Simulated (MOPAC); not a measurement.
MOPAC input (PM7):

```
PM7 1SCF GEO-OK AUX(PRECISION=9) THREADS=1
Zn2

Zn   -0.00000000 1   -0.00000000 1   -1.70988700 1
Zn    0.00000000 1    0.00000000 1    1.70988700 1
```

From the output:

```
                                                       MOPAC v23.2.5 Linux

          FINAL HEAT OF FORMATION =         59.73514 KCAL/MOL =     249.93182 KJ/MOL

          COSMO AREA              =         64.43 SQUARE ANGSTROMS
          COSMO VOLUME            =         39.76 CUBIC ANGSTROMS

          IONIZATION POTENTIAL    =          7.588598 EV
          HOMO LUMO ENERGIES (EV) =         -7.589  4.503
          NO. OF FILLED LEVELS    =          2
          MOLECULAR WEIGHT        =        130.7600         POINT GROUP:  D*h

          MOLECULAR DIMENSIONS (Angstroms)

            Atom       Atom       Distance
           Zn     2   Zn     1     3.41977
           Zn     2   Zn     1     0.00000
           Zn     1   Zn     2     0.00000

          SCF CALCULATIONS        =          1

   ATOM   CHEMICAL          X               Y               Z
  NUMBER   SYMBOL      (ANGSTROMS)     (ANGSTROMS)     (ANGSTROMS)

     1      Zn         -0.00000000  *  -0.00000000  *  -1.70988700  *
     2      Zn          0.00000000  *   0.00000000  *   1.70988700  *

                             CARTESIAN COORDINATES

   1   Zn       -0.000000000    -0.000000000    -1.709887000
   2   Zn        0.000000000     0.000000000     1.709887000

           Empirical Formula: Zn2  =     2 atoms

      MOLECULAR POINT GROUP   :   D*h

                  EIGENVALUES
 -13.11111  -7.58860   4.50253   4.64475   4.64475   4.75009   4.75009   4.91347

              NET ATOMIC CHARGES AND DIPOLE CONTRIBUTIONS

  ATOM NO.   TYPE          CHARGE      No. of ELECS.   s-Pop       p-Pop
    1         Zn          -0.000000        2.0000     1.98112     0.01888
    2         Zn           0.000000        2.0000     1.98112     0.01888
 DIPOLE           X         Y         Z       TOTAL
 POINT-CHG.     0.000     0.000     0.000     0.000
 HYBRID        -0.000     0.000     0.000     0.000
 SUM           -0.000     0.000     0.000     0.000

          ATOMIC ORBITAL ELECTRON POPULATIONS

     Atom    s        px        py        pz
    1 Zn   1.98112   0.00000   0.00000   0.01888
    2 Zn   1.98112   0.00000   0.00000   0.01888

 **********************
 *                    *
 * JOB ENDED NORMALLY *
 *                    *
 **********************

 == MOPAC DONE ==
```

The geometry given is a B3LYP-D3(BJ)/def2-TZVP minimum.
